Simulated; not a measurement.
## Molecular dynamics of CHAlFN

Input:

```yaml
crystal:
  periodic: [false, false, false]
  atoms:
    - { symbol: "N", position_ang: [2.054443, -0.814659, 0.736502] }
    - { symbol: C, position_ang: [1.194315, -0.332487, 0.17967] }
    - { symbol: Al, position_ang: [-0.618267, 0.392022, -0.262282] }
    - { symbol: F, position_ang: [-1.138693, -0.036386, -1.777751] }
    - { symbol: H, position_ang: [-1.525821, 1.05448, 0.748648] }
magnetization:
  spin_polarized: true
basis:
  gaussian: { orbitals: def2-SVP }
hamiltonian:
  xc: hf
md:
  timestep: 1.0
  n_steps: 150
  ensemble: nve
  temperature: 2000.0
  initial_velocities: maxwell_boltzmann
  seed: 832491
  masses: [{ species: H, mass: 10.0 }]
```

Launched with:

```bash
$ dft run input.yaml --threads 1 --pin off --max-ram 2048MiB --backend cpu --events-out ev --progress --plain --runs-dir out
```

It goes on from the last frame of an earlier run, with new velocities.

Output, in part (one step line in 3, the closing report, with atoms numbered from 0):

```
md step     0: t =     0.00 fs  T =  2000.0 K  F+E_penalty+E_count = -11812.46512186 eV  E_kin = 0.775560 eV  conserved = -11811.68956187 eV  (56 SCF iters)
md step     3: t =     3.00 fs  T =  1558.7 K  F+E_penalty+E_count = -11812.29040983 eV  E_kin = 0.604428 eV  conserved = -11811.68598178 eV  (32 SCF iters)
md step     6: t =     6.00 fs  T =  1320.1 K  F+E_penalty+E_count = -11812.20035853 eV  E_kin = 0.511915 eV  conserved = -11811.68844388 eV  (34 SCF iters)
md step     9: t =     9.00 fs  T =   944.9 K  F+E_penalty+E_count = -11812.05183978 eV  E_kin = 0.366412 eV  conserved = -11811.68542737 eV  (41 SCF iters)
md step    12: t =    12.00 fs  T =  1027.0 K  F+E_penalty+E_count = -11812.08670743 eV  E_kin = 0.398248 eV  conserved = -11811.68845979 eV  (36 SCF iters)
md step    15: t =    15.00 fs  T =   947.0 K  F+E_penalty+E_count = -11812.05338237 eV  E_kin = 0.367226 eV  conserved = -11811.68615682 eV  (33 SCF iters)
md step    18: t =    18.00 fs  T =  1064.8 K  F+E_penalty+E_count = -11812.10157708 eV  E_kin = 0.412921 eV  conserved = -11811.68865654 eV  (33 SCF iters)
md step    21: t =    21.00 fs  T =   949.2 K  F+E_penalty+E_count = -11812.05530628 eV  E_kin = 0.368091 eV  conserved = -11811.68721573 eV  (37 SCF iters)
md step    24: t =    24.00 fs  T =   855.1 K  F+E_penalty+E_count = -11812.01818096 eV  E_kin = 0.331589 eV  conserved = -11811.68659201 eV  (40 SCF iters)
md step    27: t =    27.00 fs  T =   973.5 K  F+E_penalty+E_count = -11812.06546279 eV  E_kin = 0.377505 eV  conserved = -11811.68795752 eV  (33 SCF iters)
md step    30: t =    30.00 fs  T =  1128.8 K  F+E_penalty+E_count = -11812.12365007 eV  E_kin = 0.437717 eV  conserved = -11811.68593333 eV  (58 SCF iters)
md step    33: t =    33.00 fs  T =  1537.0 K  F+E_penalty+E_count = -11812.28553728 eV  E_kin = 0.596016 eV  conserved = -11811.68952083 eV  (34 SCF iters)
md step    36: t =    36.00 fs  T =  1490.3 K  F+E_penalty+E_count = -11812.26459833 eV  E_kin = 0.577915 eV  conserved = -11811.68668371 eV  (39 SCF iters)
md step    39: t =    39.00 fs  T =  1475.8 K  F+E_penalty+E_count = -11812.26218854 eV  E_kin = 0.572288 eV  conserved = -11811.68990101 eV  (34 SCF iters)
md step    42: t =    42.00 fs  T =   982.7 K  F+E_penalty+E_count = -11812.06621144 eV  E_kin = 0.381074 eV  conserved = -11811.68513783 eV  (31 SCF iters)
md step    45: t =    45.00 fs  T =   892.9 K  F+E_penalty+E_count = -11812.03471830 eV  E_kin = 0.346230 eV  conserved = -11811.68848794 eV  (33 SCF iters)
md step    48: t =    48.00 fs  T =   847.7 K  F+E_penalty+E_count = -11812.01394509 eV  E_kin = 0.328729 eV  conserved = -11811.68521584 eV  (39 SCF iters)
md step    51: t =    51.00 fs  T =  1350.9 K  F+E_penalty+E_count = -11812.21278093 eV  E_kin = 0.523871 eV  conserved = -11811.68891015 eV  (35 SCF iters)
md step    54: t =    54.00 fs  T =  1574.9 K  F+E_penalty+E_count = -11812.29828679 eV  E_kin = 0.610713 eV  conserved = -11811.68757419 eV  (33 SCF iters)
md step    57: t =    57.00 fs  T =  1604.6 K  F+E_penalty+E_count = -11812.31137343 eV  E_kin = 0.622226 eV  conserved = -11811.68914764 eV  (34 SCF iters)
md step    60: t =    60.00 fs  T =  1276.5 K  F+E_penalty+E_count = -11812.18185064 eV  E_kin = 0.495017 eV  conserved = -11811.68683411 eV  (40 SCF iters)
md step    63: t =    63.00 fs  T =  1082.1 K  F+E_penalty+E_count = -11812.10603500 eV  E_kin = 0.419603 eV  conserved = -11811.68643150 eV  (40 SCF iters)
md step    66: t =    66.00 fs  T =  1147.3 K  F+E_penalty+E_count = -11812.13350962 eV  E_kin = 0.444890 eV  conserved = -11811.68861930 eV  (34 SCF iters)
md step    69: t =    69.00 fs  T =  1059.4 K  F+E_penalty+E_count = -11812.09732970 eV  E_kin = 0.410814 eV  conserved = -11811.68651564 eV  (33 SCF iters)
md step    72: t =    72.00 fs  T =  1078.4 K  F+E_penalty+E_count = -11812.10717069 eV  E_kin = 0.418187 eV  conserved = -11811.68898362 eV  (36 SCF iters)
md step    75: t =    75.00 fs  T =   767.3 K  F+E_penalty+E_count = -11811.98325163 eV  E_kin = 0.297550 eV  conserved = -11811.68570120 eV  (41 SCF iters)
md step    78: t =    78.00 fs  T =   792.6 K  F+E_penalty+E_count = -11811.99601863 eV  E_kin = 0.307346 eV  conserved = -11811.68867230 eV  (37 SCF iters)
md step    81: t =    81.00 fs  T =   645.2 K  F+E_penalty+E_count = -11811.93554056 eV  E_kin = 0.250199 eV  conserved = -11811.68534150 eV  (33 SCF iters)
md step    84: t =    84.00 fs  T =   896.0 K  F+E_penalty+E_count = -11812.03621772 eV  E_kin = 0.347457 eV  conserved = -11811.68876055 eV  (33 SCF iters)
md step    87: t =    87.00 fs  T =   976.9 K  F+E_penalty+E_count = -11812.06544375 eV  E_kin = 0.378819 eV  conserved = -11811.68662522 eV  (39 SCF iters)
md step    90: t =    90.00 fs  T =  1168.9 K  F+E_penalty+E_count = -11812.14184544 eV  E_kin = 0.453278 eV  conserved = -11811.68856789 eV  (34 SCF iters)
md step    93: t =    93.00 fs  T =  1016.5 K  F+E_penalty+E_count = -11812.08276847 eV  E_kin = 0.394167 eV  conserved = -11811.68860167 eV  (33 SCF iters)
md step    96: t =    96.00 fs  T =   606.7 K  F+E_penalty+E_count = -11811.92246480 eV  E_kin = 0.235265 eV  conserved = -11811.68720030 eV  (31 SCF iters)
md step    99: t =    99.00 fs  T =   385.9 K  F+E_penalty+E_count = -11811.83608439 eV  E_kin = 0.149636 eV  conserved = -11811.68644814 eV  (35 SCF iters)
md step   102: t =   102.00 fs  T =   593.4 K  F+E_penalty+E_count = -11811.91640897 eV  E_kin = 0.230127 eV  conserved = -11811.68628176 eV  (37 SCF iters)
md step   105: t =   105.00 fs  T =  1124.6 K  F+E_penalty+E_count = -11812.12588990 eV  E_kin = 0.436103 eV  conserved = -11811.68978666 eV  (34 SCF iters)
md step   108: t =   108.00 fs  T =  1254.0 K  F+E_penalty+E_count = -11812.17319016 eV  E_kin = 0.486280 eV  conserved = -11811.68691024 eV  (32 SCF iters)
md step   111: t =   111.00 fs  T =  1369.2 K  F+E_penalty+E_count = -11812.21978949 eV  E_kin = 0.530933 eV  conserved = -11811.68885637 eV  (33 SCF iters)
md step   114: t =   114.00 fs  T =  1206.7 K  F+E_penalty+E_count = -11812.15356643 eV  E_kin = 0.467936 eV  conserved = -11811.68563009 eV  (37 SCF iters)
md step   117: t =   117.00 fs  T =  1404.1 K  F+E_penalty+E_count = -11812.23358720 eV  E_kin = 0.544490 eV  conserved = -11811.68909678 eV  (34 SCF iters)
md step   120: t =   120.00 fs  T =  1387.4 K  F+E_penalty+E_count = -11812.22331470 eV  E_kin = 0.537989 eV  conserved = -11811.68532594 eV  (33 SCF iters)
md step   123: t =   123.00 fs  T =  1714.7 K  F+E_penalty+E_count = -11812.35436771 eV  E_kin = 0.664944 eV  conserved = -11811.68942369 eV  (33 SCF iters)
md step   126: t =   126.00 fs  T =  1668.1 K  F+E_penalty+E_count = -11812.33324191 eV  E_kin = 0.646842 eV  conserved = -11811.68639944 eV  (39 SCF iters)
md step   129: t =   129.00 fs  T =  1728.3 K  F+E_penalty+E_count = -11812.35903019 eV  E_kin = 0.670216 eV  conserved = -11811.68881373 eV  (36 SCF iters)
md step   132: t =   132.00 fs  T =  1454.4 K  F+E_penalty+E_count = -11812.25063158 eV  E_kin = 0.563991 eV  conserved = -11811.68664015 eV  (32 SCF iters)
md step   135: t =   135.00 fs  T =  1358.9 K  F+E_penalty+E_count = -11812.21419415 eV  E_kin = 0.526952 eV  conserved = -11811.68724210 eV  (31 SCF iters)
md step   138: t =   138.00 fs  T =  1428.9 K  F+E_penalty+E_count = -11812.24130214 eV  E_kin = 0.554084 eV  conserved = -11811.68721827 eV  (36 SCF iters)
md step   141: t =   141.00 fs  T =  1558.2 K  F+E_penalty+E_count = -11812.29120315 eV  E_kin = 0.604231 eV  conserved = -11811.68697263 eV  (37 SCF iters)
md step   144: t =   144.00 fs  T =  1695.6 K  F+E_penalty+E_count = -11812.34719787 eV  E_kin = 0.657533 eV  conserved = -11811.68966486 eV  (34 SCF iters)
md step   147: t =   147.00 fs  T =  1349.7 K  F+E_penalty+E_count = -11812.20939956 eV  E_kin = 0.523402 eV  conserved = -11811.68599713 eV  (31 SCF iters)
md step   150: t =   150.00 fs  T =  1157.4 K  F+E_penalty+E_count = -11812.13771304 eV  E_kin = 0.448830 eV  conserved = -11811.68888297 eV  (63 SCF iters)
Total energy: -11812.13771304 eV, -434.0880543997 hartree
Atom 0 at     2.184927    -0.768829     0.780516 Å, force    -0.962024     0.398423    -0.417227 eV/Å
Atom 1 at     1.205105    -0.360186     0.348803 Å, force     0.444804    -0.104833    -0.118320 eV/Å
Atom 2 at    -0.515904     0.366197    -0.297392 Å, force    -0.933690    -1.577894    -2.265123 eV/Å
Atom 3 at    -1.391952    -0.034455    -1.741841 Å, force     1.935430     0.260248     1.576872 eV/Å
Atom 4 at    -1.516590     1.089566     0.510360 Å, force    -0.484519     1.024057     1.223798 eV/Å
Dipole moment:    -0.178867     0.385766     0.037105 e Å
```

The run went to its last step. The conserved energy stayed within 0.94 meV per atom of its start (net change 0.14 meV per atom), so the integration is sound. A run of 0.15 ps of so small a system gives no equilibrium averages.

The same pairs are bonded in the first frame and the last. Pairs count as bonded within 1.25 times the sum of covalent radii (0.12 Å more for H–H).

Last frame:

```xyz
5
Properties=species:S:1:pos:R:3
N 2.185 -0.769 0.780
C 1.205 -0.360 0.349
Al -0.516 0.366 -0.297
F -1.392 -0.035 -1.742
H -1.517 1.090 0.510
```

Time of the run: 96 s on 1 thread of Arm Neoverse V2, on a shared host, peak memory 0.23 GiB.
